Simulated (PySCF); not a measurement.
PySCF input file for AlH₅OP₂, SMILES [OH][Al]([PH2])[PH2], M06-2X/def2-TZVP. Geometry: B3LYP-D3(BJ)/def2-SVP. The structure was generated by enumeration; whether it is a known compound was not checked. One conformer was computed; it need not be the lowest.

```python
import numpy as np
from pyscf import gto, scf, dft, lo
from pyscf.data import radii
from pyscf.prop.polarizability import rks as pol

mol = gto.M(
    atom='''
    Al    0.32802061   -0.18926812   -0.10701762
    O     1.77303635   -0.90988383   -0.66101958
    H     2.48086043   -1.30486660   -0.14460700
    P    -0.12659061    0.05427582    2.18146597
    H     0.27234410   -1.28582372    2.48812532
    H    -1.50577389   -0.28540387    2.01382023
    P    -0.98066169    0.78652981   -1.77445475
    H    -2.20828610    0.37012656   -1.16883441
    H    -0.87891869   -0.36656042   -2.61428671
    ''',
    basis='def2-TZVP',
    charge=0,
    spin=0,
    max_memory=1600,
    verbose=4,
)
mf = dft.RKS(mol, xc='m06-2x').density_fit(auxbasis='def2-universal-jkfit')
mf.grids.level = 4
mf.conv_tol = 1e-10
mf.max_cycle = 100
mf.kernel()
mf.analyze()

dm = mf.make_rdm1()
dma, dmb = (dm[0], dm[1]) if dm.ndim == 3 else (dm / 2, dm / 2)
S, Zs, sl = mol.intor('int1e_ovlp'), mol.atom_charges(), mol.aoslice_by_atom()[:, 2:]
def atom_sum(d, blocks=sl):
    return np.array([d[p0:p1].sum() for p0, p1 in blocks])
pop = {'Mulliken': (atom_sum(np.diag(dma @ S)), atom_sum(np.diag(dmb @ S)))}
for name, c in (('lowdin', lo.orth_ao(mol, 'lowdin', pre_orth_ao=None)), ('meta_lowdin', lo.orth_ao(mol, 'meta_lowdin'))):
    c = S @ c
    pop[name] = (atom_sum(np.diag(c.T @ dma @ c)), atom_sum(np.diag(c.T @ dmb @ c)))
orbo = mf.mo_coeff[:, mf.mo_occ > 0]
c = S @ lo.vec_lowdin(lo.iao.iao(mol, orbo), S)
ref = lo.iao.reference_mol(mol).aoslice_by_atom()[:, 2:]
pop['IAO'] = (atom_sum(np.diag(c.T @ dma @ c), ref), atom_sum(np.diag(c.T @ dmb @ c), ref))
for name, (a, b) in pop.items():
    print(name, 'charges', (Zs - a - b).round(4), 'spin', (a - b).round(4))
PS, RS = (dma + dmb) @ S, (dma - dmb) @ S
mayer = np.array([[(PS[a:b, c:d] * PS[c:d, a:b].T + RS[a:b, c:d] * RS[c:d, a:b].T).sum() for c, d in sl] for a, b in sl])
c = S @ lo.orth_ao(mol, 'lowdin', pre_orth_ao=None)
wa, wb = c.T @ dma @ c, c.T @ dmb @ c
wiberg = np.array([[2 * (wa[a:b, e:f]**2 + wb[a:b, e:f]**2).sum() for e, f in sl] for a, b in sl])
for i in range(mol.natm):
    for j in range(i):
        if max(mayer[i, j], wiberg[i, j]) > 0.1:
            print(f'bond order {mol.atom_symbol(j)}{j + 1}-{mol.atom_symbol(i)}{i + 1}: Mayer {mayer[i, j]:.3f}, Wiberg (Lowdin) {wiberg[i, j]:.3f}')
# multipoles about the centre of nuclear charge
Zn = np.array([gto.charge(mol.atom_pure_symbol(i)) for i in range(mol.natm)])
O = Zn @ mol.atom_coords() / Zn.sum()
R = mol.atom_coords() - O
with mol.with_common_orig(O):
    r, rr = mol.intor('int1e_r'), mol.intor('int1e_rr').reshape(3, 3, mol.nao, mol.nao)
dip = (Zs @ R - np.einsum('xij,ij->x', r, dma + dmb)) * 2.541746473
q2 = np.einsum('a,ax,ay->xy', Zs, R, R) - np.einsum('xyij,ij->xy', rr, dma + dmb)
quad = (1.5 * q2 - 0.5 * np.trace(q2) * np.eye(3)) * 1.3450342
print('dipole / D', dip.round(4), 'traceless quadrupole (Buckingham) / D A', quad.round(4))
# charges fitted to the electrostatic potential on shells of 1.4 to 2.0 van der Waals radii
rv = radii.VDW[Zn]
leb = dft.LebedevGrid.MakeAngularGrid(50)[:, :3]
pts = np.vstack([p for s in (1.4, 1.6, 1.8, 2.0) for i in range(mol.natm) for p in [mol.atom_coord(i) + s * rv[i] * leb]
                 for p in [p[(np.linalg.norm(p[:, None] - mol.atom_coords(), axis=2) >= s * rv - 1e-6).all(1)]]])
A = 1 / np.linalg.norm(pts[:, None] - mol.atom_coords(), axis=2)
V = A @ Zs - np.hstack([np.einsum('gij,ij->g', mol.intor('int1e_grids', grids=p), dma + dmb) for p in np.array_split(pts, 40)])
n = mol.natm
esp = np.linalg.solve(np.block([[A.T @ A, np.ones((n, 1))], [np.ones((1, n)), np.zeros((1, 1))]]), np.r_[A.T @ V, mol.charge])[:n]
print('ESP charges', esp.round(4))
p = pol.Polarizability(mf)
p.max_cycle_cphf = 60
try:
    alpha = p.polarizability()
except RuntimeError as err:
    print('polarisability failed:', err)
```

Output:

```
PySCF version 2.14.0

[INPUT] verbose = 4
[INPUT] num. atoms = 9
[INPUT] num. electrons = 56
[INPUT] charge = 0
[INPUT] spin (= nelec alpha-beta = 2S) = 0
[INPUT] symmetry False subgroup None
[INPUT] Mole.unit = angstrom
[INPUT] Symbol           X                Y                Z      unit          X                Y                Z       unit  Magmom
[INPUT]  1 Al     0.328020610000  -0.189268120000  -0.107017620000 AA    0.619869116113  -0.357664910911  -0.202233992303 Bohr   0.0
[INPUT]  2 O      1.773036350000  -0.909883830000  -0.661019580000 AA    3.350553110398  -1.719431243870  -1.249145969175 Bohr   0.0
[INPUT]  3 H      2.480860430000  -1.304866600000  -0.144607000000 AA    4.688146765971  -2.465840503092  -0.273267625695 Bohr   0.0
[INPUT]  4 P     -0.126590610000   0.054275820000   2.181465970000 AA   -0.239221582842   0.102566434986   4.122373233359 Bohr   0.0
[INPUT]  5 H      0.272344100000  -1.285823720000   2.488125320000 AA    0.514655760641  -2.429854675269   4.701875418396 Bohr   0.0
[INPUT]  6 H     -1.505773890000  -0.285403870000   2.013820230000 AA   -2.845500257621  -0.539335149191   3.805568698809 Bohr   0.0
[INPUT]  7 P     -0.980661690000   0.786529810000  -1.774454750000 AA   -1.853182014953   1.486325929706  -3.353233497934 Bohr   0.0
[INPUT]  8 H     -2.208286100000   0.370126560000  -1.168834410000 AA   -4.173055933684   0.699437829827  -2.208776919868 Bohr   0.0
[INPUT]  9 H     -0.878918690000  -0.366560420000  -2.614286710000 AA   -1.660915609862  -0.692698801906  -4.940285892990 Bohr   0.0

nuclear repulsion = 242.229487286793
number of shells = 70
number of NR pGTOs = 275
number of NR cGTOs = 172
basis = def2-TZVP
ecp = {}


******** <class 'pyscf.df.df_jk.DFRKS'> ********
method = DFRKS
initial guess = minao
damping factor = 0
level_shift factor = 0
DIIS = <class 'pyscf.scf.diis.CDIIS'>
diis_start_cycle = 1
diis_space = 8
diis_damp = 0
SCF conv_tol = 1e-10
SCF conv_tol_grad = None
SCF max_cycles = 100
direct_scf = False
[...]
MO #99  energy= 1.43839437288051   occ= 0
MO #100 energy= 1.4454375772921    occ= 0
MO #101 energy= 1.45699840886126   occ= 0
MO #102 energy= 1.46502297079545   occ= 0
MO #103 energy= 1.483347281428     occ= 0
MO #104 energy= 1.48439161836786   occ= 0
MO #105 energy= 1.49279893762366   occ= 0
MO #106 energy= 1.52252865987938   occ= 0
MO #107 energy= 1.59122505065259   occ= 0
MO #108 energy= 1.62360312270959   occ= 0
MO #109 energy= 1.63603071886426   occ= 0
MO #110 energy= 1.65136535798356   occ= 0
MO #111 energy= 1.67807742371938   occ= 0
MO #112 energy= 1.69276046131818   occ= 0
MO #113 energy= 1.6952398672288    occ= 0
MO #114 energy= 1.71465660809382   occ= 0
MO #115 energy= 1.73873874191386   occ= 0
MO #116 energy= 1.8546242970603    occ= 0
MO #117 energy= 1.86676894971701   occ= 0
MO #118 energy= 1.87490805104003   occ= 0
MO #119 energy= 1.89658605449288   occ= 0
MO #120 energy= 1.91807305624947   occ= 0
MO #121 energy= 1.93614837160946   occ= 0
MO #122 energy= 1.98587931909502   occ= 0
MO #123 energy= 2.01182522564447   occ= 0
MO #124 energy= 2.06229961705426   occ= 0
MO #125 energy= 2.07431763702342   occ= 0
MO #126 energy= 2.09237462741039   occ= 0
MO #127 energy= 2.10610193060014   occ= 0
MO #128 energy= 2.12780356169665   occ= 0
MO #129 energy= 2.13964679696259   occ= 0
MO #130 energy= 2.22392370562686   occ= 0
MO #131 energy= 2.23606622759604   occ= 0
MO #132 energy= 2.42617188526237   occ= 0
MO #133 energy= 2.43391224703916   occ= 0
MO #134 energy= 2.47601395678191   occ= 0
MO #135 energy= 2.52558659392912   occ= 0
MO #136 energy= 2.56045915471472   occ= 0
MO #137 energy= 2.59212657829326   occ= 0
MO #138 energy= 2.6033025301644    occ= 0
MO #139 energy= 2.74542659244099   occ= 0
MO #140 energy= 2.77080651870064   occ= 0
MO #141 energy= 2.7775028966874    occ= 0
MO #142 energy= 2.79697791061742   occ= 0
MO #143 energy= 2.8033517779656    occ= 0
MO #144 energy= 2.83021046446148   occ= 0
MO #145 energy= 2.99291696581765   occ= 0
MO #146 energy= 3.39448142657351   occ= 0
MO #147 energy= 3.83163036895349   occ= 0
MO #148 energy= 5.15182432149567   occ= 0
MO #149 energy= 5.17002865608722   occ= 0
MO #150 energy= 5.18769279575138   occ= 0
MO #151 energy= 5.19725264495677   occ= 0
MO #152 energy= 5.44142167869507   occ= 0
MO #153 energy= 5.47232922865738   occ= 0
MO #154 energy= 6.22923207284649   occ= 0
MO #155 energy= 6.35568206072639   occ= 0
MO #156 energy= 6.46640163332103   occ= 0
MO #157 energy= 6.52589610161339   occ= 0
MO #158 energy= 6.7063278354297    occ= 0
MO #159 energy= 7.00945035527587   occ= 0
MO #160 energy= 7.34876024837253   occ= 0
MO #161 energy= 7.40638734784553   occ= 0
MO #162 energy= 7.41334255128296   occ= 0
MO #163 energy= 7.43833072782944   occ= 0
MO #164 energy= 7.46459950669698   occ= 0
MO #165 energy= 7.54133276209278   occ= 0
MO #166 energy= 7.95445622815982   occ= 0
MO #167 energy= 9.2852616399167    occ= 0
MO #168 energy= 9.62017389725492   occ= 0
MO #169 energy= 9.75420784257758   occ= 0
MO #170 energy= 14.0416041941077   occ= 0
MO #171 energy= 14.1410464951595   occ= 0
MO #172 energy= 43.5948825589925   occ= 0
 ** Mulliken pop on meta-lowdin orthogonal AOs  **
 ** Mulliken pop  **
pop of  0 Al 1s           1.99998
pop of  0 Al 2s           1.99947
pop of  0 Al 3s           0.85010
pop of  0 Al 4s           0.00415
pop of  0 Al 5s           0.00023
pop of  0 Al 2px          1.99988
pop of  0 Al 2py          1.99983
pop of  0 Al 2pz          1.99989
pop of  0 Al 3px          0.37754
pop of  0 Al 3py          0.31498
pop of  0 Al 3pz          0.56927
pop of  0 Al 4px          0.00527
pop of  0 Al 4py          0.00332
pop of  0 Al 4pz          0.01018
pop of  0 Al 5px          0.00046
pop of  0 Al 5py          0.00053
pop of  0 Al 5pz          0.00131
pop of  0 Al 6px          0.00041
pop of  0 Al 6py          0.00018
pop of  0 Al 6pz          0.00026
pop of  0 Al 3dxy         0.00759
pop of  0 Al 3dyz         0.00642
pop of  0 Al 3dz^2        0.00593
pop of  0 Al 3dxz         0.00916
pop of  0 Al 3dx2-y2      0.00977
pop of  0 Al 4dxy         0.00060
pop of  0 Al 4dyz         0.00107
pop of  0 Al 4dz^2        0.00166
pop of  0 Al 4dxz         0.00109
pop of  0 Al 4dx2-y2      0.00047
pop of  0 Al 4f-3         0.00040
pop of  0 Al 4f-2         0.00067
pop of  0 Al 4f-1         0.00061
pop of  0 Al 4f+0         0.00066
pop of  0 Al 4f+1         0.00085
pop of  0 Al 4f+2         0.00048
pop of  0 Al 4f+3         0.00106
pop of  1 O 1s            1.99998
pop of  1 O 2s            1.62043
pop of  1 O 3s            0.00186
pop of  1 O 4s            0.00064
pop of  1 O 5s            0.00007
pop of  1 O 2px           1.58375
pop of  1 O 2py           1.77050
pop of  1 O 2pz           1.78292
pop of  1 O 3px           0.00409
pop of  1 O 3py           0.00553
pop of  1 O 3pz           0.00587
pop of  1 O 4px           0.00086
pop of  1 O 4py           0.00053
pop of  1 O 4pz           0.00064
pop of  1 O 3dxy          0.00117
pop of  1 O 3dyz          0.00189
pop of  1 O 3dz^2         0.00162
pop of  1 O 3dxz          0.00293
pop of  1 O 3dx2-y2       0.00063
pop of  1 O 4dxy          0.00018
pop of  1 O 4dyz          0.00014
pop of  1 O 4dz^2         0.00018
pop of  1 O 4dxz          0.00019
pop of  1 O 4dx2-y2       0.00014
pop of  1 O 4f-3          0.00031
pop of  1 O 4f-2          0.00030
pop of  1 O 4f-1          0.00002
pop of  1 O 4f+0          0.00011
pop of  1 O 4f+1          0.00007
pop of  1 O 4f+2          0.00013
pop of  1 O 4f+3          0.00020
pop of  2 H 1s            0.63462
pop of  2 H 2s            0.00585
pop of  2 H 3s            0.00559
pop of  2 H 2px           0.00094
pop of  2 H 2py           0.00137
pop of  2 H 2pz           0.00144
pop of  3 P 1s            1.99997
pop of  3 P 2s            1.99824
pop of  3 P 3s            1.58576
pop of  3 P 4s            0.00205
pop of  3 P 5s            0.00028
pop of  3 P 2px           1.99992
pop of  3 P 2py           1.99993
pop of  3 P 2pz           1.99993
pop of  3 P 3px           0.99770
pop of  3 P 3py           1.24967
pop of  3 P 3pz           1.35937
pop of  3 P 4px           0.00660
pop of  3 P 4py           0.00401
pop of  3 P 4pz           0.00332
pop of  3 P 5px           0.00043
pop of  3 P 5py           0.00036
pop of  3 P 5pz           0.00059
pop of  3 P 6px           0.00013
pop of  3 P 6py           0.00016
pop of  3 P 6pz           0.00019
pop of  3 P 3dxy          0.00439
pop of  3 P 3dyz          0.00387
pop of  3 P 3dz^2         0.01097
pop of  3 P 3dxz          0.00291
pop of  3 P 3dx2-y2       0.00919
pop of  3 P 4dxy          0.00034
pop of  3 P 4dyz          0.00067
pop of  3 P 4dz^2         0.00056
pop of  3 P 4dxz          0.00025
pop of  3 P 4dx2-y2       0.00129
pop of  3 P 4f-3          0.00002
pop of  3 P 4f-2          0.00003
pop of  3 P 4f-1          0.00008
pop of  3 P 4f+0          0.00028
pop of  3 P 4f+1          0.00023
pop of  3 P 4f+2          0.00012
pop of  3 P 4f+3          0.00043
pop of  4 H 1s            0.96866
pop of  4 H 2s            0.00399
pop of  4 H 3s            0.00101
pop of  4 H 2px           0.00030
pop of  4 H 2py           0.00342
pop of  4 H 2pz           0.00058
pop of  5 H 1s            0.96583
pop of  5 H 2s            0.00393
pop of  5 H 3s            0.00101
pop of  5 H 2px           0.00353
pop of  5 H 2py           0.00044
pop of  5 H 2pz           0.00036
pop of  6 P 1s            1.99997
pop of  6 P 2s            1.99824
pop of  6 P 3s            1.58298
pop of  6 P 4s            0.00195
pop of  6 P 5s            0.00027
pop of  6 P 2px           1.99992
pop of  6 P 2py           1.99993
pop of  6 P 2pz           1.99992
pop of  6 P 3px           1.05918
pop of  6 P 3py           1.39485
pop of  6 P 3pz           1.14057
pop of  6 P 4px           0.00590
pop of  6 P 4py           0.00275
pop of  6 P 4pz           0.00556
pop of  6 P 5px           0.00033
pop of  6 P 5py           0.00043
pop of  6 P 5pz           0.00048
pop of  6 P 6px           0.00017
pop of  6 P 6py           0.00019
pop of  6 P 6pz           0.00016
pop of  6 P 3dxy          0.00518
pop of  6 P 3dyz          0.00994
pop of  6 P 3dz^2         0.00186
pop of  6 P 3dxz          0.00713
pop of  6 P 3dx2-y2       0.00730
pop of  6 P 4dxy          0.00018
pop of  6 P 4dyz          0.00110
pop of  6 P 4dz^2         0.00050
pop of  6 P 4dxz          0.00034
pop of  6 P 4dx2-y2       0.00099
pop of  6 P 4f-3          0.00006
pop of  6 P 4f-2          0.00002
pop of  6 P 4f-1          0.00018
pop of  6 P 4f+0          0.00004
pop of  6 P 4f+1          0.00015
pop of  6 P 4f+2          0.00068
pop of  6 P 4f+3          0.00012
pop of  7 H 1s            0.97075
pop of  7 H 2s            0.00390
pop of  7 H 3s            0.00103
pop of  7 H 2px           0.00299
pop of  7 H 2py           0.00063
pop of  7 H 2pz           0.00072
pop of  8 H 1s            0.96009
pop of  8 H 2s            0.00431
pop of  8 H 3s            0.00103
pop of  8 H 2px           0.00011
pop of  8 H 2py           0.00266
pop of  8 H 2pz           0.00157
 [note: PySCF takes these on meta-Lowdin orbitals]
 ** Mulliken atomic charges  **
charge of    0Al =      0.81427
charge of    1O =     -0.78787
charge of    2H =      0.35020
charge of    3P =     -0.24424
charge of    4H =      0.02205
charge of    5H =      0.02490
charge of    6P =     -0.22951
charge of    7H =      0.01997
charge of    8H =      0.03023
Dipole moment(X, Y, Z, Debye):  0.21158, -1.43798,  0.91973
Mulliken charges [ 0.5069 -0.5669  0.3267 -0.3017  0.0802  0.085  -0.2997  0.0786  0.0909] spin [0. 0. 0. 0. 0. 0. 0. 0. 0.]
lowdin charges [-0.2964 -0.1462  0.1796  0.0461  0.0364  0.0388  0.0618  0.0361  0.0438] spin [0. 0. 0. 0. 0. 0. 0. 0. 0.]
meta_lowdin charges [ 0.8143 -0.7879  0.3502 -0.2442  0.0221  0.0249 -0.2295  0.02    0.0302] spin [0. 0. 0. 0. 0. 0. 0. 0. 0.]
IAO charges [ 0.8754 -0.8373  0.3659 -0.2062 -0.0044 -0.0011 -0.1901 -0.0065  0.0042] spin [0. 0. 0. 0. 0. 0. 0. 0. 0.]
bond order Al1-O2: Mayer 1.156, Wiberg (Lowdin) 1.700
bond order Al1-H3: Mayer 0.027, Wiberg (Lowdin) 0.109
bond order O2-H3: Mayer 0.877, Wiberg (Lowdin) 1.025
bond order Al1-P4: Mayer 1.042, Wiberg (Lowdin) 1.414
bond order Al1-H5: Mayer 0.025, Wiberg (Lowdin) 0.113
bond order P4-H5: Mayer 0.937, Wiberg (Lowdin) 0.943
bond order Al1-H6: Mayer 0.028, Wiberg (Lowdin) 0.115
bond order P4-H6: Mayer 0.936, Wiberg (Lowdin) 0.941
bond order Al1-P7: Mayer 1.059, Wiberg (Lowdin) 1.424
bond order Al1-H8: Mayer 0.027, Wiberg (Lowdin) 0.115
bond order P7-H8: Mayer 0.934, Wiberg (Lowdin) 0.941
bond order Al1-H9: Mayer 0.027, Wiberg (Lowdin) 0.118
bond order P7-H9: Mayer 0.936, Wiberg (Lowdin) 0.938
dipole / D [ 0.2116 -1.438   0.9197] traceless quadrupole (Buckingham) / D A [[ 6.5748 -0.1883  2.7627]
 [-0.1883  1.7125 -1.2461]
 [ 2.7627 -1.2461 -8.2873]]
ESP charges [ 0.7035 -0.7549  0.4157 -0.2933  0.0424  0.0512 -0.2673  0.0319  0.0708]
Isotropic polarizability 85.7715046406
Polarizability anisotropy 37.2195189946
```

The run converged. Polarizabilities are in bohr³. The anisotropy that PySCF prints uses only the diagonal elements of the tensor (xx 76.39, yy 70.57, zz 110.36). In these axes the off-diagonal elements are not small (xy −7.88, xz 6.53, yz −6.28), so the rotationally invariant anisotropy is larger than the printed 37.22.

Cost: roughly 4 core-minutes.
